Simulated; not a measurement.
Reactions of CH$_{6}$OSiZn, SMILES `[SiH3]C[O][ZnH]`.

Calculated with an electronic-structure code (gas phase, PBE0-D4/def2-TZVP geometries, no zero-point term in ΔE). CCSD(T)/CBS is the MP2 limit (def2-TZVPP, def2-QZVPP) plus CCSD(T) − MP2 in def2-TZVPP, frozen cores. This one scheme is used for every species. Double bonds are as drawn, so ΔE can hold a change between cis and trans. Functionals use def2-TZVPP. def2 core potentials past Kr. For Br, Te outer-core shells are correlated without core-valence functions, which leaves a few kJ/mol of doubt a bond. Scalar relativity is left out up to krypton. One conformer a species, not always the lowest. Close contacts that the SMILES don't draw, and that count in the energies: H···B 1.34 Å in `BB[SiH2]O`.

| reaction | ωB97X-V (kJ/mol) |
| --- | --- |
| `[SiH3]C[O][ZnH]` + `C[SiH2]N` → `C[SiH2]N[SiH3]` + `C[O][ZnH]` | -69 |
| `[SiH3]C[O][ZnH]` + `BCC1CO1` → `[ZnH][CH2]C1CO1` + `BOC[SiH3]` | -92 |
| `[SiH3]C[O][ZnH]` + `N/C=C/[SiH3]` → `[SiH3]/C=C/[SiH3]` + `NC[O][ZnH]` | -1 |
| `[SiH3]C[O][ZnH]` + `[CH3][AlH][TeH]` → `[CH3][AlH][Te][SiH3]` + `C[O][ZnH]` | -74 |
| `[SiH3]C[O][ZnH]` + `BB[SiH2]O` → `O[SiH2][BH][ZnH]` + `BOC[SiH3]` | -78 |
| `[SiH3]C[O][ZnH]` + NH₃ → `NC[O][ZnH]` + SiH₄ | 17 |
| `[SiH3]C[O][ZnH]` + `N[SiH2]S` → `N[SiH2]S[SiH3]` + `C[O][ZnH]` | -76 |
| `[SiH3]C[O][ZnH]` + `OB(O)Br` → `OB(Br)O[SiH3]` + `C[O][ZnH]` | -103 |
| `[SiH3]C[O][ZnH]` + `N[SiH](Cl)Cl` → `[SiH3]N[SiH](Cl)Cl` + `C[O][ZnH]` | -66 |
| `[SiH3]C[O][ZnH]` + `O=CO[SiH2]F` → `F[SiH2][O][ZnH]` + `O=COC[SiH3]` | -70 |

Question: Give the CCSD(T)/CBS values in the same order. (Estimate.)

Answer: Computed: -70, -94, -8, -78, -65, 24, -77, -105, -68, -71 kJ/mol.

Largest T1 diagnostic: 0.017, for `C[O][ZnH]`.

Wall times of runs on species here (4 to 13 atoms): PBE0-D4/def2-TZVPP single point (25 runs), 0.45 to 5.5 s each on 2 to 4 threads, plus one NVIDIA H100 GPU for one of the runs; PBE0-D4/def2-TZVP vibrational analysis (17 runs), 7.5 s to 2.9 min each on 2 to 4 threads, plus one NVIDIA H100 GPU for 2 of the runs. They ran on various AMD EPYC, Arm Neoverse and Intel Xeon processors (where recorded). Some hosts and some GPUs were shared, so the times are rough. The program was a development build.
